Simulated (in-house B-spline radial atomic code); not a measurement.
A run on Ga⁻ that did not converge. Method: scalar-relativistic (X2C) HSE06, spin-polarised, spherical fractional occupations, exact exchange averaged over the configuration, Fermi nucleus of rms radius 3.9973 fm; computed with an all-electron radial atomic-structure program (B-spline basis).

Command:
```bash
python run_scf.py task.json out
```
Settings (nuclear radius in fm, mass in u):
```
Z                31
configuration    [Ar] 3d10 4s2 4p2
hamiltonian      x2c
method           hse06
spin_polarised   True
nucleus          fermi
rms_radius       3.9973
atomic_mass      68.92557
speed_of_light   137.035999084
exact_exchange   averaged over the configuration
```

First and last ten iterations of the last attempt (damped for 15 steps, keeping 80 % of the old Fock matrix, then DIIS):
```
 iter        energy (Eh)    residual
    1       -1943.090615    3.67e-01
    2       -1943.300139    7.12e-02
    3       -1943.608998    4.74e-02
    4       -1943.640629    3.38e-02
    5       -1943.650269    2.47e-02
    6       -1943.436215    2.43e-02
    7       -1943.638973    1.45e-02
    8       -1943.646997    1.05e-02
    9       -1943.650979    7.83e-03
   10       -1943.653198    5.89e-03
  111       -1943.651612    4.46e-03
  112       -1943.651664    4.66e-03
  113       -1943.518833    1.62e-02
  114       -1943.491573    1.85e-02
  115       -1943.656801    1.04e-03
  116       -1943.482004    1.93e-02
  117       -1943.649775    3.45e-03
  118       -1943.653736    2.64e-03
  119       -1943.443319    2.21e-02
  120       -1943.444011    2.20e-02
 not converged after 120 iterations
```

The smallest residual met was 1.0e-03; the threshold is about 3e-07. No energy from this run should be used. Run time, properties included: 7.9 s on 1 thread of Intel(R) Xeon(R) 6975P-C (shared host).
